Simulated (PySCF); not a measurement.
**Identify the compound**

The spectra below were simulated for a compound C$_{7}$H$_{10}$N$_{2}$Si.

$^{1}$H NMR (400 MHz, computed): δ 5.18 (t, 2H), 2.29 (s, 3H), 2.09 (t, 2H), 1.97 (s, 3H).

$^{13}$C{$^{1}$H} NMR (computed): δ 157.4 (C), 119.6 (C), 81.5 (C), 79.4 (C), 31.7 (CH3), 5.2 (CH2), 4.9 (CH3).

How the numbers were obtained: shieldings: GIAO PBE0/pcSseg-1, GFN2-xTB geometry, in PySCF 2.14.0 with density-fitted response routines (relativity neglected, in vacuum, equivalent nuclei averaged, a single conformation).

Scale: $^{1}$H, $^{13}$C vs TMS (reference shieldings calculated alike).

Propose a structure and justify it.

Results:


- The formula gives 5 degrees of unsaturation (no ring in the answer).
- 7 carbon signals for 7 carbons: no two carbons are equivalent.
- Carbon types of the structure: 4 × C, 1 × CH2, 2 × CH3, leaving 2 H on heteroatoms.
- δC 157.4: C=N carbon.
- δC 119.6: nitrile carbon; this is the usual window of a C≡N carbon, which has no attached hydrogen.
- δC 81.5, 79.4: alkyne carbon; the triple bond shields along its axis, which puts it between sp3 and sp2 carbons.
- δC 31.7: methyl carbon; aliphatic region, no heteroatom directly attached.
- δC 5.2: propargylic sp3 CH2 bonded to Si; an electropositive neighbour leaves it electron-rich and shielded.
- δC 4.9: propargylic methyl carbon; saturated and bonded to C and H only.
- δH 2.29: hydrogen on a methyl carbon.

The compound is SMILES CC#CC[SiH2]/N=C(\C)C#N.

The shifts were computed for this structure.

Shifts are as computed. Against solution values, carbons near 30 ppm lie about +3 ppm off and those near 130 ppm about +5 ppm. Of 1211 compounds with measured shifts, 218 miss one by over three times the rms of a fit or turn the order of signals round; such compounds aren't used in these exercises. Multiplicities follow the n + 1 count of equivalent neighbours, as no J values were calculated; m marks all less simple cases, F and P coupling included.

Timing: the PBE0/pcSseg-1 NMR shielding run behind this (20 atoms in its input) took 51 s on one thread of Arm Neoverse V1, with a peak memory of 1 GiB. The host was shared, so the time is rough.
